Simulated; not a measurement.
Reactions of BBrClH (`ClBBr`).

Calculated with an electronic-structure code (gas phase, PBE0-D4/def2-TZVP geometries, no zero-point term in ΔE). CCSD(T)/CBS adds triple-zeta CCSD(T) − MP2 to the extrapolated MP2 energy (def2 sets, frozen cores). This one scheme is used for every species, atoms too. Functionals use def2-TZVPP. Open shells (•) are unrestricted, without spin–orbit coupling. Spin–orbit coupling would lower the free atoms: a little for Cl, F. For Br outer-core shells are correlated without core-valence functions, so the limit isn't a true one: a few kJ/mol of doubt a bond, and 10 to 20 or more in all where bonds break to atoms. Scalar relativity is left out up to krypton. Each species was taken in one conformer, which may not be the lowest.

```json
{"reaction": "`ClBBr` + `N=C=O` → `O=C=NBCl` + HBr", "ωB97X-V (kcal/mol)": "-7.2", "B2PLYP (kcal/mol)": "-7.7"}
{"reaction": "`ClBBr` + BH₃ → `BBBr` + HCl", "ωB97X-V (kcal/mol)": "20.9", "B2PLYP (kcal/mol)": "21.8"}
{"reaction": "`ClBBr` + acetic acid → `CC(=O)OBCl` + HBr", "ωB97X-V (kcal/mol)": "-6.2", "B2PLYP (kcal/mol)": "-6.2"}
{"reaction": "`ClBBr` + CH₃NH₂ → `CNBCl` + HBr", "ωB97X-V (kcal/mol)": "-17.1", "B2PLYP (kcal/mol)": "-17.0"}
{"reaction": "`ClBBr` + `N[SiH2]C[SiH2]Cl` → `N[SiH2]CBCl` + `Cl[SiH2]Br`", "ωB97X-V (kcal/mol)": "-6.9", "B2PLYP (kcal/mol)": "-6.8"}
{"reaction": "`ClBBr` + F• → `Cl[B]Br`• + H–F", "ωB97X-V (kcal/mol)": "-28.4", "B2PLYP (kcal/mol)": "-30.8"}
{"reaction": "`ClBBr` + CH₄ → `CBCl` + HBr", "ωB97X-V (kcal/mol)": "16.8", "B2PLYP (kcal/mol)": "17.9"}
{"reaction": "`ClBBr` + `[SiH3]`• → `Cl[B]Br`• + SiH₄", "ωB97X-V (kcal/mol)": "12.3", "B2PLYP (kcal/mol)": "12.4"}
{"reaction": "`ClBBr` + Cl• → `Cl[B]Br`• + HCl", "ωB97X-V (kcal/mol)": "3.3", "B2PLYP (kcal/mol)": "2.9"}
```

Give the CCSD(T)/CBS values in the same order. (An estimate is asked.)

The calculation gave: -6.2, 21.1, -5.6, -16.3, -6.5, -32.7, 17.9, 12.5, 2.0 kcal/mol.

Largest T1 diagnostic: 0.018, for `N=C=O`.

Wall-clock times of runs on species here (2 to 13 atoms): PBE0-D4/def2-TZVPP single point (20 runs), 0.15 to 6 s each; wB97X-V/def2-TZVPP single point (20 runs), 0.4 to 13 s each; CCSD(T)/def2-TZVPP single point (20 runs), 0.25 s to 5.6 min each; PBE0-D4/def2-TZVP relaxation (20 runs), 0.65 to 46 s each; PBE0-D4/def2-TZVP vibrational analysis (18 runs), 1.2 s to 2.2 min each. They ran on 2 to 4 threads of various AMD EPYC, Arm Neoverse and Intel Xeon processors (where recorded). Some hosts were shared, and the program was a development build.
